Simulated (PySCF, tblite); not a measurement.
Isomers of C4H12O2Si2. Computed with GFN2-xTB (tblite): harmonic, unscaled wavenumbers at the GFN2-xTB geometry, gas phase. This tight-binding method is rough: wavenumbers can miss measured ones by several per cent, in bad cases by 10 to 20. Modes of hydrogen on silicon can be 10 to 20 % off. One conformer each.

Electronic energies: PBE0-D3(BJ)/def2-SVP at its own geometries (PySCF, gas phase).

| SMILES | electronic energy, lowest = 0 (kcal/mol) |
| --- | --- |
| [SiH3]C[SiH]1OCCCO1 | 0.0 |
| [SiH3]O[C@@H]1C[SiH2]CCO1 | 32.4 |
| [SiH3]O[C@H]1COCC[SiH2]1 | 47.3 |

**Question.** How do GFN2-xTB zero-point energies change the relative energies?

**Answer.** 
```tsv
SMILES	ZPE (kcal/mol)	of it from modes above 1550 cm⁻¹	electronic (kcal/mol)	with ZPE, lowest = 0 (kcal/mol)	lowest mode (cm⁻¹)	rings
[SiH3]C[SiH]1OCCCO1	95.0	46.5	0.0	0.0	34	1
[SiH3]O[C@@H]1C[SiH2]CCO1	93.7	45.7	32.4	31.1	63	1
[SiH3]O[C@H]1COCC[SiH2]1	93.3	45.4	47.3	45.6	13	1
```

The zero-point energies span 1.7 kcal/mol, from `[SiH3]O[C@H]1COCC[SiH2]1` to `[SiH3]C[SiH]1OCCCO1`. The order is unchanged.

**Question.** And how do the electronic energies of GFN2-xTB itself compare?

**Answer.** `[SiH3]C[SiH]1OCCCO1` 0.0; `[SiH3]O[C@@H]1C[SiH2]CCO1` 20.3; `[SiH3]O[C@H]1COCC[SiH2]1` 30.6 kcal/mol, lowest = 0. Against the energies above, taken from the same isomer `[SiH3]C[SiH]1OCCCO1`, the largest difference is 16.7 kcal/mol. The two levels were optimised apart and needn't hold the same conformer.

Wall-clock times with 20 atoms in the input: PBE0-D3(BJ)/def2-SVP geometry optimisation in PySCF (3 runs), 4.4 to 5.9 min each. They ran on one thread of Arm Neoverse N1. Each time covers all that its run computed. The hosts were shared, so the times are rough.
